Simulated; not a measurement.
Reactions of CH9FSi3, SMILES `C[SiH2][SiH2][SiH2]F`.

Computed with an electronic-structure code on PBE0-D4/def2-TZVP structures; ΔE is electronic, products minus reactants. CBS: MP2 limit from def2 TZ/QZ plus the TZ coupled-cluster correction, frozen cores. This one scheme is used for every species. For Br, Se outer-core shells are correlated without core-valence functions, which leaves a few kJ/mol of doubt a bond. Scalar relativity is left out up to krypton. Each species was taken in one conformer, which may not be the lowest.

(1) Order these by ΔE at CCSD(T)/CBS, lowest first. (Best estimate.)
A. `C[SiH2][SiH2][SiH2]F` + NH₃ → `N[SiH2][SiH2]F` + `C[SiH3]`
B. `C[SiH2][SiH2][SiH2]F` + H₂Se → `C[SiH2][SiH2][SeH]` + `F[SiH3]`
C. `C[SiH2][SiH2][SiH2]F` → `C[SiH2][SiH2]F` + `[SiH2]`
D. `C[SiH2][SiH2][SiH2]F` + HBr → `C[SiH2][SiH2]Br` + `F[SiH3]`
E. `C[SiH2][SiH2][SiH2]F` + `BS` → `BS[SiH2][SiH2]C` + `F[SiH3]`
F. `C[SiH2][SiH2][SiH2]F` → `C[SiH2][SiH](F)[SiH3]`
G. `C[SiH2][SiH2][SiH2]F` + H–F → `F[SiH2][SiH2]F` + `C[SiH3]`
H. `C[SiH2][SiH2][SiH2]F` + H₂O → `O[SiH2][SiH2][SiH2]F` + CH₄

Largest T1 diagnostic: 0.015, for `BS`.

## Answers

(1) G (-25.0 kcal/mol), D (-22.4 kcal/mol), H (-19.9 kcal/mol), B (-15.4 kcal/mol), E (-12.3 kcal/mol), A (-6.4 kcal/mol), F (+2.6 kcal/mol), C (+58.9 kcal/mol).

Wall times of runs on species here: PBE0-D4/def2-TZVP vibrational analysis (12 runs), 0.8 s to 2.7 min each. They ran on 2 to 4 threads of various AMD EPYC and Arm Neoverse processors (where recorded). Some shared hosts; development build.
